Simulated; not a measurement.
Reaction (substitution at a C–C bond): `C=Cc1ccccc1` + `BNC` → `BN(C)C=C` + `c1ccccc1`

Computed with an electronic-structure code on PBE0-D4/def2-TZVP structures; ΔE is electronic, products minus reactants. CCSD(T)/CBS is the MP2 limit (def2-TZVPP, def2-QZVPP) plus CCSD(T) − MP2 in def2-TZVPP, frozen cores. Functionals use def2-TZVPP. B3LYP here is the variant with VWN-RPA as its local correlation; programs differ in this. HSE06 is defined as in plane-wave codes. Each species was taken in one conformer, which may not be the lowest.

| level | ΔE (kJ/mol) | difference from CCSD(T)/CBS |
| --- | --- | --- |
| LDA (SPW92) | 9.6 | -5.1 |
| PBE-D4 | 15.8 | 1.1 |
| revPBE-D4 | 15.8 | 1.1 |
| BLYP-D4 | 16.3 | 1.6 |
| B97M-V | 17.6 | 2.9 |
| PBE0-D4 | 15.2 | 0.5 |
| r2SCANh-D4 | 14.5 | -0.2 |
| r2SCAN0-D4 | 14.1 | -0.6 |
| HSE06-D4 | 15.4 | 0.7 |
| BHLYP-D4 | 14.6 | -0.1 |
| CAM-B3LYP-D4 | 13.5 | -1.2 |
| ωB97X-V | 12.1 | -2.6 |
| ωB97M-V | 12.9 | -1.8 |
| B2PLYP | 15.1 | 0.4 |
| PBE | 15.3 | 0.6 |
| revPBE | 17.5 | 2.8 |
| BLYP | 16.3 | 1.6 |
| r2SCAN | 14.1 | -0.6 |
| PBE0 | 14.5 | -0.2 |
| B3LYP | 15.3 | 0.6 |
| r2SCANh | 13.9 | -0.8 |
| r2SCAN0 | 13.5 | -1.2 |
| HSE06 | 14.7 | 0.0 |
| BHLYP | 13.8 | -0.9 |
| CAM-B3LYP | 12.7 | -2.0 |
| LC-ωPBE | 12.8 | -1.9 |
| HF/def2-SVP | 13.0 | -1.7 |
| MP2/def2-SVP | 18.8 | 4.1 |
| CCSD/def2-SVP | 16.1 | 1.4 |
| CCSD(T)/def2-SVP | 17.0 | 2.3 |
| HF/def2-TZVPP | 12.9 | -1.8 |
| MP2/def2-TZVPP | 16.6 | 1.9 |
| SCS-MP2/def2-TZVPP | 16.3 | 1.6 |
| CCSD/def2-TZVPP | 14.1 | -0.6 |
| CCSD(T)/def2-TZVPP | 14.9 | 0.2 |
| HF/def2-QZVPP | 12.5 | -2.2 |
| MP2/def2-QZVPP | 16.4 | 1.7 |
| SCS-MP2/def2-QZVPP | 16.2 | 1.5 |
| HF/CBS(def2) | 12.5 | -2.2 |
| MP2/CBS(def2) | 16.4 | 1.7 |
| CCSD(T)/CBS | 14.7 | 0 |

Largest T1 diagnostic among the species: 0.013.

Leaving LDA and LC-ωPBE aside and taking each functional with its dispersion term where it has one, the values spread over 5.5 kJ/mol, from ωB97X-V to B97M-V. LDA lies −5.7 kJ/mol from PBE without D4.

CCSD(T)/CBS has its own doubt, a few kJ/mol and more with outer-core shells, so smaller differences from it don't rank the levels.

Wall-clock times of runs on species here (9 to 16 atoms): BLYP-D4/def2-TZVPP single point (4 runs), 0.75 to 2.3 s each on 2 to 4 threads, plus one NVIDIA H100 GPU for one of the runs; PBE0-D4/def2-TZVP vibrational analysis (3 runs), 28 s to 2.3 min each on 2 to 4 threads, plus one NVIDIA H100 GPU for one of the runs. They ran on various AMD EPYC, Arm Neoverse and Intel Xeon processors. The hosts and some GPUs were shared, and the program was a development build.
